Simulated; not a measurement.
Reactions of CCl3GeN (`N#[C][Ge]([Cl])([Cl])[Cl]`).

Gas-phase electronic energies from the program, PBE0-D4/def2-TZVP geometries. CCSD(T)/CBS is the MP2 limit (def2-TZVPP, def2-QZVPP) plus CCSD(T) − MP2 in def2-TZVPP, frozen cores. This one scheme is used for every species. DFT in def2-TZVPP. For Ge outer-core shells are correlated without core-valence functions, which leaves a few kJ/mol of doubt a bond. Scalar relativity is left out up to krypton. One conformer a species, not always the lowest.

```
                                                                     reaction  PBE0-D4 (kJ/mol)  CCSD(T)/CBS(def2) (kJ/mol)
       `N#[C][Ge]([Cl])([Cl])[Cl]` + `OCF` → `N#COCF` + `[Cl][GeH]([Cl])[Cl]`                80                          98
       `N#[C][Ge]([Cl])([Cl])[Cl]` + HCl → `[Cl][Ge]([Cl])([Cl])[Cl]` + `C#N`               -67                         -64
`N#[C][Ge]([Cl])([Cl])[Cl]` + `CCNC` → `CC[N](C)[Ge]([Cl])([Cl])[Cl]` + `C#N`               -25                         -33
         `N#[C][Ge]([Cl])([Cl])[Cl]` + `BO` → `BOC#N` + `[Cl][GeH]([Cl])[Cl]`                89                         106
    `N#[C][Ge]([Cl])([Cl])[Cl]` + SiH₄ → `[SiH3][Ge]([Cl])([Cl])[Cl]` + `C#N`               -39                         -33
```

Largest T1 diagnostic: 0.016, for `BOC#N`.

Wall-clock times of runs on species here: PBE0-D4/def2-TZVP vibrational analysis (12 runs), 1.5 s to 3 min each. They ran on 2 to 4 threads of various AMD EPYC, Arm Neoverse and Intel Xeon processors (where recorded), plus one NVIDIA H100 GPU for one of the runs. Some shared hosts and GPUs; development build.
